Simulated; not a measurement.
Isomers of C2H9NOSn, relaxed with PBE0-D4/def2-TZVP; electronic energies, one conformer each and not always the lowest. Functionals use def2-TZVPP; CBS adds triple-zeta CCSD(T) − MP2 to the MP2 limit of def2-TZVPP and def2-QZVPP.

Elements past krypton have def2 core potentials. Outer-core shells of Sn are correlated without core-valence functions. Spin–orbit coupling is left out.

Q: Order them by energy at frozen-core CCSD(T)/CBS, lowest first. (Best estimate.)
A. `C[O][SnH]([CH3])[NH2]`
B. `C[N](C)[SnH2][OH]`
C. `C[NH][SnH2][O]C`

A: A (0.0 kJ/mol), B (51.1 kJ/mol), C (81.7 kJ/mol).

Q: How do B2PLYP, PBE-D4, r2SCAN-D4, PBE0-D4 place them (kJ/mol, against `C[O][SnH]([CH3])[NH2]`)? (An estimate is asked.)

A: the program gave:
| isomer | B2PLYP | PBE-D4 | r2SCAN-D4 | PBE0-D4 |
| --- | --- | --- | --- | --- |
| `C[N](C)[SnH2][OH]` | 50.8 | 44.8 | 48.8 | 45.1 |
| `C[NH][SnH2][O]C` | 77.8 | 74.1 | 77.2 | 74.4 |

Wall times of runs on species here: PBE0-D4/def2-TZVP relaxation (3 runs), 16 to 28 s each. They ran on one NVIDIA H100 GPU, with 2 threads of AMD EPYC 7R13. Shared hosts and GPUs; development build.
